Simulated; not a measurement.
Species: Hg2+. Configuration: [Xe] 4f14 5d10.

Method: scalar-relativistic Kohn-Sham, revPBE, spin-polarised, spherical densities, point nucleus; computed with a radial shooting solver on a logarithmic mesh with Libxc functionals.

Energy parts (Ry):
total: -39244.0599
kinetic: 44068.3558
electron-nucleus: -97672.0281
Hartree: 15100.0780
exchange-correlation: -740.4656

Orbitals (lengths in bohr, moments of r in powers of bohr):
[
 {"orbital": "1s", "occ.": "2", "eigenvalue (Ry)": "-6115.773", "<1/r>": "97.67", "<r^2>": "0.0003805"},
 {"orbital": "2s", "occ.": "2", "eigenvalue (Ry)": "-1085.046", "<1/r>": "22.91", "<r^2>": "0.005793"},
 {"orbital": "2p", "occ.": "6", "eigenvalue (Ry)": "-935.6202", "<1/r>": "20.28", "<r^2>": "0.004898"},
 {"orbital": "3s", "occ.": "2", "eigenvalue (Ry)": "-258.5552", "<1/r>": "8.490", "<r^2>": "0.03732"},
 {"orbital": "3p", "occ.": "6", "eigenvalue (Ry)": "-215.3939", "<1/r>": "7.721", "<r^2>": "0.03848"},
 {"orbital": "3d", "occ.": "10", "eigenvalue (Ry)": "-170.0546", "<1/r>": "7.259", "<r^2>": "0.03187"},
 {"orbital": "4s", "occ.": "2", "eigenvalue (Ry)": "-57.94723", "<1/r>": "3.644", "<r^2>": "0.1798"},
 {"orbital": "4p", "occ.": "6", "eigenvalue (Ry)": "-43.80079", "<1/r>": "3.284", "<r^2>": "0.2056"},
 {"orbital": "4d", "occ.": "10", "eigenvalue (Ry)": "-27.03365", "<1/r>": "2.947", "<r^2>": "0.2327"},
 {"orbital": "4f", "occ.": "14", "eigenvalue (Ry)": "-8.44683", "<1/r>": "2.534", "<r^2>": "0.2811"},
 {"orbital": "5s", "occ.": "2", "eigenvalue (Ry)": "-10.08964", "<1/r>": "1.504", "<r^2>": "0.9128"},
 {"orbital": "5p", "occ.": "6", "eigenvalue (Ry)": "-6.29821", "<1/r>": "1.278", "<r^2>": "1.221"},
 {"orbital": "5d", "occ.": "10", "eigenvalue (Ry)": "-2.10934", "<1/r>": "0.9093", "<r^2>": "2.427"}
]

The highest occupied level is 5d at -28.699 eV. Summed over all electrons, <r^2> = 41.95 bohr^2, which gives a Langevin (diamagnetic) susceptibility term of -33.2 x 10^-6 cm^3/mol.

Run time: the calculation behind this took 0.29 s of wall time on one thread (processor not recorded).
